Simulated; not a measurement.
The structure below was handed to an optimiser as a first guess. [SiH3]−, start shape: T-shaped.

```xyz
4

Si    -0.3746     0.0000     0.0000
H     -0.3746     0.0000     1.4984
H     -0.3746     0.0000    -1.4984
H      1.1238     0.0000     0.0000
```
Charge -1, spin multiplicity 1.

Calculation: frozen-core CCSD(T)/def2-TZVPD, restricted as run.

After 6 energy evaluations the energy has fallen by 128.1 kJ/mol and the intended bonds are there, in a shape that is trigonal planar. The end point (D3h): first-order saddle, 971i cm⁻¹. The lowest imaginary mode moves mainly H2, H3, H4.
Followed downhill from there, the structure relaxes by a further 122.4 kJ/mol and now the bonds are those of the previous point, in a shape that is pyramidal, angles summing to 283° (now against before: H–Si 1.54 against 1.48 Å; sorted bond angles differing by up to 26°). The end point (C3v): minimum.

Final geometry:
```xyz
4

Si     0.0000    -0.4699     0.0000
H     -0.6542     0.3495     1.1331
H     -0.6542     0.3495    -1.1331
H      1.3083     0.3495     0.0000
```

At the first point: The log notes that the restricted HF determinant, a minimum among restricted ones, is lowered by spin polarisation, as is common in HF with low-lying triplets, stretched bonds or diradicals. Bonds are judged by distance (1.2 times the sum of covalent radii, 1.32 for bridging hydrogen, 1.5 where pieces are held stiffly; atoms across a flat four-ring of two O, N, S or halogen bridges, and doubly bridged s-block atoms, are not joined).
